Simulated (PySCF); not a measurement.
`C=C(C(F)(F)F)F` (2,3,3,3-tetrafluoropropene). Method used: PBE0-D3(BJ)/def2-SVP geometry optimisation, gas phase in PySCF.

```
atom  x, y, z in Å
C1     0.9873   -0.1504   -1.0394
C2     0.4207    0.3562    0.0455
F3     0.9444    1.3578    0.7393
C4    -0.8788   -0.1085    0.6515
F5    -1.7662    0.8846    0.6817
F6    -0.6958   -0.5223    1.9046
F7    -1.4001   -1.1128   -0.0481
H8     1.9315    0.2548   -1.4063
H9     0.5090   -0.9731   -1.5687
```

Task: Where is the centre of mass (commonest isotopes), and what is the radius of gyration?

Result: Mass 114.009 u; centre at (-0.409, 0.105, 0.484) Å; Rg = √(Σ m r²/M) = 1.609 Å. As Ia + Ib + Ic = 2 Σ m r², the three principal moments sum to 590.1 u·Å².

Task: What is the longest distance between nuclei?

Result: F6···H8 and F5···H8, 4.298 Å down to 4.293 Å.

Task: Work out the bond lengths C1–H8, C1–H9, C2–F3, C4–F5, C4–F6, C4–F7 in pm.

Result: For C1–H8 the difference vector is (0.9442, 0.4052, -0.3669) Å, of length 1.0910 Å. C1–H8 109.1; C1–H9 108.9; C2–F3 132.6; C4–F5 133.2; C4–F6 133.2; C4–F7 133.0 pm.

Task: What are the angles H8–C1–H9, C1–C2–C4, C2–C4–F6, F5–C4–F7, F5–C4–F6?

Result: From the scalar product of the two bond vectors; for H8–C1–H9 it is -0.5908 Å² over 1.0910 × 1.0889 Å², cos θ = -0.4973. H8–C1–H9 119.8°; C1–C2–C4 125.5°; C2–C4–F6 110.8°; F5–C4–F7 108.3°; F5–C4–F6 107.6°.

Task: How far apart are these pairs, which share no bond: C2···F5, C4···H9, F5···F6, F5···F7, F6···H9, H8···H9?

Result: C2···F5 2.338 Å (2 bonds apart); C4···H9 2.757 Å (3 bonds apart); F5···F6 2.150 Å (2 bonds apart); F5···F7 2.158 Å (2 bonds apart); F6···H9 3.704 Å (4 bonds apart); H8···H9 1.886 Å (2 bonds apart).

Task: What is the repulsion energy of the bare nuclei, Σ ZA·ZB/RAB?

Result: 334.23 Eh over 36 pairs, with full nuclear charges and distances in bohr; the largest single term is 21.55 Eh (C2 with F3).

Task: Give the dihedral angles H9–C1–C2–C4, F3–C2–C4–F5, C1–C2–C4–F7, C1–C2–C4–F5, H8–C1–C2–F3.

Result: H9–C1–C2–C4 0° (synperiplanar); F3–C2–C4–F5 60° (synclinal); C1–C2–C4–F7 0° (synperiplanar); C1–C2–C4–F5 -120° (anticlinal); H8–C1–C2–F3 0° (synperiplanar). Dihedral signs follow IUPAC: positive where, seen along the central bond, the front bond turns clockwise onto the rear one.

Task: Write the matrix of distances between heavy atoms (Å, lower triangle).

Result: 
```
C1    0.000
C2    1.325  0.000
F3    2.332  1.326  0.000
C4    2.519  1.507  2.341  0.000
F5    3.408  2.338  2.752  1.332  0.000
F6    3.411  2.340  2.754  1.332  2.150  0.000
F7    2.758  2.341  3.496  1.330  2.158  2.158  0.000
```

The point group is Cs within 0.08 Å; differences among equivalent distances and angles are scatter left by the optimiser. Whether it is a minimum is left open (no frequencies).

The PBE0-D3(BJ)/def2-SVP geometry optimisation behind this (9 atoms in its input) took 68 s of wall time on one thread of Arm Neoverse N1, with a peak memory of 0.45 GiB. The host was shared with other jobs, which can slow a run.
